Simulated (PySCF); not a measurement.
Gas-phase reaction: Ga(CH₃)₃.NH₃ + 5 C₃H₄ (propyne) → Ga(CH₃)₂NH₂ + 4 C₄H₆ (cyclic)

Energies from PySCF, thermal terms from the rigid-rotor harmonic-oscillator model, ideal gas at 1 bar. † marks an energy on the PBE0/def2-TZVP geometry and frequencies; other levels use their own. MP2 freezes the core. All species are closed-shell singlets. Ga: all electrons, no relativistic terms. Adducts (Ga(CH₃)₃.NH₃) have no counterpoise correction, and HF, PBE, BLYP, B3LYP and PBE0 lack dispersion. Methyl groups turn as free rotors in Ga(CH₃)₂NH₂. Ga(CH₃)₂NH₂: computed as isolated molecules; such fragments, hydroxides, amides, oligomers or adducts are transient or little studied in the gas. MP2 isn't extrapolated to the basis-set limit; its ΔH°(298 K) is -226.4 kJ in def2-SVP and -197.8 kJ in def2-TZVPP. The harmonic model lacks anharmonicity and excited electronic states, which grow with temperature; levels with a mode under 35 cm⁻¹ are left out. Soft modes under 120 cm⁻¹ make the harmonic entropy rough for Ga(CH₃)₃.NH₃.

ΔH° and ΔS° at 298 K: HF/def2-TZVP† -137 kJ, -255 J/K; MP2/def2-SVP† -226 kJ, -255 J/K; MP2/def2-TZVPP† -198 kJ, -255 J/K; PBE/def2-SVP -346 kJ, -256 J/K.

Task: With the heat capacities included, give log10 K (1 bar) at 600, 800, 1000, 1600, 2000 K from HF/def2-TZVP†, MP2/def2-SVP†, MP2/def2-TZVPP†, PBE/def2-SVP.

Result: 
```json
[
 {"T (K)": "600", "HF/def2-TZVP†": "-2.2", "MP2/def2-SVP†": "5.6", "MP2/def2-TZVPP†": "3.1", "PBE/def2-SVP": "16.0"},
 {"T (K)": "800", "HF/def2-TZVP†": "-5.6", "MP2/def2-SVP†": "0.3", "MP2/def2-TZVPP†": "-1.6", "PBE/def2-SVP": "8.1"},
 {"T (K)": "1000", "HF/def2-TZVP†": "-7.7", "MP2/def2-SVP†": "-3.0", "MP2/def2-TZVPP†": "-4.5", "PBE/def2-SVP": "3.3"},
 {"T (K)": "1600", "HF/def2-TZVP†": "-10.8", "MP2/def2-SVP†": "-7.9", "MP2/def2-TZVPP†": "-8.8", "PBE/def2-SVP": "-3.9"},
 {"T (K)": "2000", "HF/def2-TZVP†": "-11.8", "MP2/def2-SVP†": "-9.4", "MP2/def2-TZVPP†": "-10.2", "PBE/def2-SVP": "-6.2"}
]
```
